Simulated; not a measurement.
Db III, 103 electrons, occupied as [Rn] 5f14 6d2 7s1.

All-electron calculation, Dirac Kohn-Sham, BLYP, spin-unpolarised, spherical densities, finite nucleus; open shells are shared between the two j in proportion to 2j + 1; Fermi nuclear charge, rms radius 5.96 fm (estimated from 0.836 A^(1/3) + 0.57 fm). Program: a radial shooting solver on a logarithmic mesh with Libxc functionals.

Energy parts (eV):
part                       energy
total                 -1080833.49
kinetic                1445628.96
electron-nucleus      -2901752.81
Hartree                 392113.82
exchange-correlation    -16823.46

Orbitals (lengths in bohr, moments of r in powers of bohr):
| orbital | occ. | eigenvalue (eV) | <1/r> | small-component weight |
|---|---|---|---|---|
| 1s1/2 | 2 | -161104.3 | 159.1 | 1.75e-01 |
| 2s1/2 | 2 | -31755.80 | 41.68 | 4.24e-02 |
| 2p1/2 | 2 | -30836.60 | 41.91 | 4.28e-02 |
| 2p3/2 | 4 | -23263.48 | 26.61 | 3.39e-02 |
| 3s1/2 | 2 | -8355.215 | 14.85 | 1.48e-02 |
| 3p1/2 | 2 | -7917.037 | 14.82 | 1.49e-02 |
| 3p3/2 | 4 | -6113.305 | 10.75 | 1.22e-02 |
| 3d3/2 | 4 | -5425.741 | 10.65 | 1.21e-02 |
| 3d5/2 | 6 | -5093.747 | 9.961 | 1.15e-02 |
| 4s1/2 | 2 | -2302.375 | 6.358 | 5.65e-03 |
| 4p1/2 | 2 | -2093.543 | 6.263 | 5.57e-03 |
| 4p3/2 | 4 | -1593.327 | 4.872 | 4.54e-03 |
| 4d3/2 | 4 | -1265.759 | 4.703 | 4.32e-03 |
| 4d5/2 | 6 | -1179.847 | 4.459 | 4.09e-03 |
| 4f5/2 | 6 | -748.3849 | 4.233 | 3.74e-03 |
| 4f7/2 | 8 | -723.8503 | 4.141 | 3.65e-03 |
| 5s1/2 | 2 | -564.4754 | 2.912 | 2.04e-03 |
| 5p1/2 | 2 | -475.0639 | 2.804 | 1.94e-03 |
| 5p3/2 | 4 | -339.7113 | 2.264 | 1.53e-03 |
| 5d3/2 | 4 | -209.1740 | 2.049 | 1.30e-03 |
| 5d5/2 | 6 | -189.4576 | 1.948 | 1.21e-03 |
| 5f5/2 | 6 | -42.1636 | 1.486 | 7.47e-04 |
| 5f7/2 | 8 | -38.8237 | 1.443 | 7.11e-04 |
| 6s1/2 | 2 | -100.4350 | 1.229 | 5.23e-04 |
| 6p1/2 | 2 | -71.9870 | 1.109 | 4.33e-04 |
| 6p3/2 | 4 | -49.1531 | 0.8764 | 2.92e-04 |
| 6d3/2 | 0.8 | -19.4859 | 0.6056 | 1.37e-04 |
| 6d5/2 | 1.2 | -18.0043 | 0.5672 | 1.20e-04 |
| 7s1/2 | 1 | -20.6622 | 0.4568 | 8.30e-05 |

The highest occupied level is 6d5/2 at -18.004 eV. The electron density at the nucleus is 1.878e+07 e/bohr^3. Summed over all electrons, <r^2> = 60.46 bohr^2, which gives a Langevin (diamagnetic) susceptibility term of -47.9 x 10^-6 cm^3/mol. The density falls to 0.001 e/bohr^3 at r = 4.13 bohr.

Run time: the calculation behind this took 0.29 s on one thread (processor not recorded).
